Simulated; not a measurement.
Reactions of CH₄FGaO₂, SMILES `C[O][Ga]([OH])[F]`.

Calculated with an electronic-structure code (gas phase, PBE0-D4/def2-TZVP geometries, no zero-point term in ΔE). CBS: MP2 limit from def2 TZ/QZ plus the TZ coupled-cluster correction, frozen cores. This one scheme is used for every species. Open shells (•) are unrestricted, without spin–orbit coupling. For Ga outer-core shells are correlated without core-valence functions, which leaves a few kJ/mol of doubt a bond. Scalar relativity is left out up to krypton. One conformer a species, not always the lowest.

Order these by ΔE at CCSD(T)/CBS, lowest first. (An estimate is asked.)
A. `C[O][Ga]([OH])[F]` → `C[O][Ga][F]`• + `[OH]`•
B. `C[O][Ga]([OH])[F]` + dimethylamine → `C[N](C)[Ga]([OH])[F]` + CH₃OH
C. `C[O][Ga]([OH])[F]` → `[CH2]` (triplet) + `[OH][Ga]([OH])[F]`
D. `C[O][Ga]([OH])[F]` + H₂S → `C[O][Ga]([F])[SH]` + H₂O
E. `C[O][Ga]([OH])[F]` + `C=C(O)C(=C)F` → `C[O][Ga]([OH])[OH]` + `C=C(F)C(=C)F`
F. `C[O][Ga]([OH])[F]` + H–F → `[OH][Ga]([F])[F]` + CH₃OH
G. `C[O][Ga]([OH])[F]` + HCl → `[OH][Ga]([F])[Cl]` + CH₃OH
H. `C[O][Ga]([OH])[F]` + CH₄ → `C[O][Ga]([CH3])[F]` + H₂O

G (-14.0 kcal/mol), D (-9.9 kcal/mol), F (-4.4 kcal/mol), B (+0.8 kcal/mol), E (+8.6 kcal/mol), H (+12.0 kcal/mol), C (+89.0 kcal/mol), A (+109.9 kcal/mol).

Largest T1 diagnostic: 0.017, for `C[O][Ga][F]`•.

Wall-clock times of runs on species here: PBE0-D4/def2-TZVP vibrational analysis (17 runs), 0.8 s to 4.4 min each. They ran on 2 to 4 threads of various AMD EPYC, Arm Neoverse and Intel Xeon processors (where recorded), plus one NVIDIA H100 GPU for 2 of the runs. Some shared hosts and GPUs; development build.
